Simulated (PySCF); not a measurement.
These compounds are isomers of formula C₁₀H₈O.

A. `C#CC1=C/C(=C/C(C)=O)C1=C`
B. `C#Cc1ccccc1C(C)=O`
C. 3-phenylfuran
D. 2-phenyl-furan (O1C(C2=CC=CC=C2)=CC=C1)

Spectrum 1. ¹³C{¹H} NMR (computed): δ 148.7 (CH), 143.7 (CH), 138.1 (C), 134.9 (C), 134.5 (CH), 132.3 (CH), 131.1 (CH), 116.0 (CH).

Spectrum 2. ¹³C{¹H} NMR (computed): δ 200.3 (C), 164.5 (C), 157.2 (CH), 156.0 (C), 150.9 (C), 117.6 (CH), 115.0 (CH2), 109.1 (CH), 79.4 (C), 35.5 (CH3).

Spectrum 3. ¹³C{¹H} NMR (computed): δ 160.3 (C), 146.5 (CH), 135.8 (C), 134.2 (CH), 132.3 (CH), 128.0 (CH), 119.0 (CH), 112.5 (CH).

Spectrum 4. ¹³C{¹H} NMR (computed): δ 205.3 (C), 147.2 (C), 142.4 (CH), 137.0 (CH), 136.3 (CH), 134.6 (CH), 124.9 (C), 97.1 (CH), 90.2 (C), 34.9 (CH3).

[PySCF 2.14: PBE0/pcSseg-1 with gauge-including orbitals; coordinates at the GFN2-xTB level; non-relativistic Hamiltonian; fast rotation and ring inversion assumed for equivalent nuclei; no solvent; a single conformation]

Chemical shifts δ = σref − σ; ¹³C vs TMS, all at this level. Shifts are as computed. Against solution values, carbons near 30 ppm lie about +3 ppm off and those near 130 ppm about +5 ppm. Of 1211 compounds with measured shifts, 218 miss one by over three times the rms of a fit or turn the order of signals round; such compounds aren't used in these exercises.

**Question.** Match each spectrum to its structure.

**Answer.** 1–C, 2–A, 3–D, 4–B.

- Spectrum 1 (C): 8 ¹³C signals; δC 134.5 is an aromatic CH; δC 132.3 is an aromatic CH.
- Spectrum 2 (A): 10 ¹³C signals; δC 200.3 is a ketone carbonyl carbon; δC 164.5 is a β carbon of a C=C–C=O unit.
- Spectrum 3 (D): 8 ¹³C signals; δC 134.2 is an aromatic CH; δC 132.3 is an aromatic CH.
- Spectrum 4 (B): 10 ¹³C signals; δC 205.3 is a ketone carbonyl carbon; δC 137.0 is an aromatic CH.

Cost: 4 timed runs behind this (PBE0/pcSseg-1 NMR shielding; inputs of 19 atoms) took 38 s to 1.8 min of wall time each, on one thread of Intel Xeon Platinum 8488C (where recorded). Some hosts were shared with other jobs, which can slow a run.
